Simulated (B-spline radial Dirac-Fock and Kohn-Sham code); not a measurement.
# The Fl atom: differential elastic cross section for electrons at 141 eV

The computed values come from a B-spline atomic structure program: relativistic (Dirac) partial waves in the static field of the Dirac-Fock atom with Furness-McCarthy exchange, without polarisation or absorption potentials. Below a few hundred eV the neglected polarisation potential matters, most of all at small angles.

| θ (°) | dσ/dΩ (a₀²/sr) | Sherman function |
| --- | --- | --- |
| 5 | 93.0 | 0.005 |
| 10 | 56.0 | 0.014 |
| 15 | 29.9 | 0.035 |
| 20 | 16.4 | 0.066 |
| 25 | 9.29 | 0.106 |
| 30 | 5.08 | 0.151 |
| 35 | 2.37 | 0.219 |
| 40 | 0.781 | 0.371 |
| 45 | 0.134 | 0.818 |
| 50 | 0.139 | -0.081 |
| 55 | 0.406 | -0.210 |
| 60 | 0.608 | -0.215 |
| 65 | 0.606 | -0.272 |
| 70 | 0.461 | -0.426 |
| 75 | 0.330 | -0.680 |
| 80 | 0.326 | -0.744 |
| 85 | 0.441 | -0.554 |
| 90 | 0.560 | -0.405 |
| 95 | 0.553 | -0.346 |
| 100 | 0.385 | -0.371 |
| 105 | 0.152 | -0.572 |
| 110 | 0.0338 | -0.824 |
| 115 | 0.174 | 0.185 |
| 120 | 0.575 | 0.158 |
| 125 | 1.07 | 0.133 |
| 130 | 1.39 | 0.128 |
| 135 | 1.33 | 0.140 |
| 140 | 0.886 | 0.179 |
| 145 | 0.305 | 0.309 |
| 150 | 0.0103 | 0.360 |
| 155 | 0.407 | -0.228 |
| 160 | 1.67 | -0.101 |
| 165 | 3.63 | -0.056 |
| 170 | 5.77 | -0.031 |
| 175 | 7.42 | -0.014 |

The total elastic cross section is 29.0 a₀², the first transport cross section 10.6 a₀² and the second, weighted with (3/2) sin²θ, 8.59 a₀². The mean deflection is ⟨1 − cos θ⟩ = 0.367, and 17 % of the collisions scatter beyond 90°.

On this grid of angles the cross section has minima near 45°, 80°, 110°, 150°, from interference among the few low partial waves with large phase shifts.

Phase shifts modulo π (rad) for κ = −1 to −5: 1.040, 1.284, -1.557, 1.334, -0.149.
